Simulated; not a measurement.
Question: The curium ion Cm3+, [Rn] 5f7. Method: non-relativistic Kohn-Sham, r2SCAN, spin-polarised, spherical densities, point nucleus; meta-GGA in the generalised Kohn-Sham scheme; computed with a radial shooting solver on a logarithmic mesh with Libxc functionals. Every spin shell is full or empty, so the densities are truly spherical. Functionals are evaluated on that one density, not self-consistently. Rank these orbital-free kinetic functionals by their error against the exact value of the orbitals, and give that value: Thomas-Fermi, von Weizsacker, TF + vW, TF + vW/9, TF + vW/5, APBEK, revAPBEK, Perdew 92, Thakkar, Pearson, LKT, PG1, DePristo-Kress, Ernzerhof.

Answer: Exact: 28391.1 hartree. From best to worst, with 100 (|E| - |E exact|)/|E exact| (equal figures are ties): APBEK +0.07, DePristo-Kress -0.18, revAPBEK +0.19, Ernzerhof -0.44, Perdew 92 -0.62, TF + vW/9 -0.63, Pearson -0.77, Thakkar -0.81, TF + vW/5 +2.33, Thomas-Fermi -4.33, PG1 +11.59, LKT +14.89, TF + vW +28.98, von Weizsacker -66.69.

The calculation behind this needed 0.22 s on one thread (processor not recorded).
